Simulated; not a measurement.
Species: CH₇OSi₂, charge 0, multiplicity 2. It need not be the lowest isomer of its formula. 
Structure (B3LYP-D3(BJ)/def2-TZVP minimum search):
```xyz
11

C      2.4777     0.0285     0.4953
Si     1.0102    -0.2969    -0.6240
O     -0.3673     0.0048     0.2281
Si    -1.9980     0.1694     0.2105
H      2.4434     1.0577     0.8647
H      2.4773    -0.6442     1.3539
H      3.4119    -0.1116    -0.0520
H      1.0417     0.6111    -1.8125
H     -2.6387    -1.1210    -0.1340
H     -2.3997     1.1902    -0.7859
H     -2.4346     0.5940     1.5579
```
Charge 0, spin multiplicity 2.

Atomisation energy built up term by term with the program (kcal/mol; UHF references for open shells; valence terms freeze the core; atomic spin-orbit terms are left out). CBS(X,Y): correlation extrapolated as X^-3; Hartree-Fock from the larger set.

```json
[
 {"term": "Hartree-Fock", "basis": "cc-pV(Q+d)Z", "kcal/mol": "691.99"},
 {"term": "CCSD correlation", "basis": "CBS(cc-pV(T+d)Z,cc-pV(Q+d)Z)", "kcal/mol": "205.20"},
 {"term": "(T)", "basis": "CBS(cc-pV(T+d)Z,cc-pV(Q+d)Z)", "kcal/mol": "10.23"},
 {"term": "core correlation", "basis": "cc-pwCVTZ", "kcal/mol": "1.11"},
 {"term": "scalar relativity (X2C)", "basis": "cc-pVTZ-DK against cc-pVTZ", "kcal/mol": "-1.88"},
 {"term": "sum: De", "basis": "", "kcal/mol": "906.6"}
]
```

(T) makes 1.1 % of the CCSD(T) atomisation energy; under 5 % is typical of single-reference molecules.
